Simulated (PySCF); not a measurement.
Mayer bond orders and bond lengths

Species: In(NMe2Et)Cl3, C₄H₁₁Cl₃InN.
Structure used (PBE0-D3(BJ)/def2-SVP), in Å, numbered top down from 1:
```xyz
20
C4H11Cl3InN angstrom
In     0.2856    0.0552   -2.1289
N      0.3994   -0.1409    0.1495
C      1.3759   -1.2088    0.4093
C      0.8888    1.1435    0.6656
C     -0.9101   -0.5362    0.7212
C     -2.0203    0.4800    0.5652
H      1.5372   -1.3273    1.4945
H      2.3272   -0.9661   -0.0833
H      0.9955   -2.1528   -0.0053
H      0.2150    1.9540    0.3593
H      0.9650    1.1197    1.7667
H      1.8814    1.3407    0.2372
H     -1.1904   -1.4734    0.2166
H     -0.7498   -0.7694    1.7910
H     -2.9594    0.0296    0.9165
H     -2.1652    0.7827   -0.4823
H     -1.8480    1.3897    1.1582
Cl     2.6003    0.2107   -2.5700
Cl    -0.9079    2.0418   -2.5280
Cl    -0.8577   -1.9585   -2.5539
```

Bond orders from the PBE0/pcSseg-1 (def2-TZVP on In) density (PySCF). Isolated species at its PBE0-D3(BJ)/def2-SVP geometry (one conformer only). Atoms past krypton carry effective core potentials; spin–orbit coupling is left out.

**Question.** Give the Mayer order of every bond between heavy atoms, beside its length.

**Answer.** 
```tsv
bond	length (Å)	Mayer order
In1–N2	2.290	0.361
In1–Cl18	2.361	0.930
In1–Cl19	2.352	0.930
In1–Cl20	2.354	0.933
N2–C3	1.470	0.912
N2–C4	1.468	0.904
N2–C5	1.483	0.879
C5–C6	1.513	1.078
```

By pair of heavy elements: Cl–In: all 3 within 0.02 of one another (0.930 to 0.933). C–N: lowest N2–C5 (0.879, 1.483 Å), highest N2–C3 (0.912, 1.470 Å).

**Question.** And the bonds to hydrogen?

**Answer.** C–H: 0.93 to 0.96 (11 bonds).

**Question.** Sum the orders of all bonds at each heavy atom with more than one neighbour.

**Answer.** In1 3.154, N2 3.056, C3 3.748, C4 3.747, C5 3.830, C6 3.917. Orders between atoms that aren't bonded are not in these sums.

Mayer orders depend on the basis set.

Run time: the PBE0/pcSseg-1 In:def2-TZVP NMR shielding run behind this (20 atoms in its input) took 3.9 min (wall time) on one thread of Intel Xeon at 2.5 GHz, with a peak memory of 1.4 GiB. The host was shared, so the time is rough.
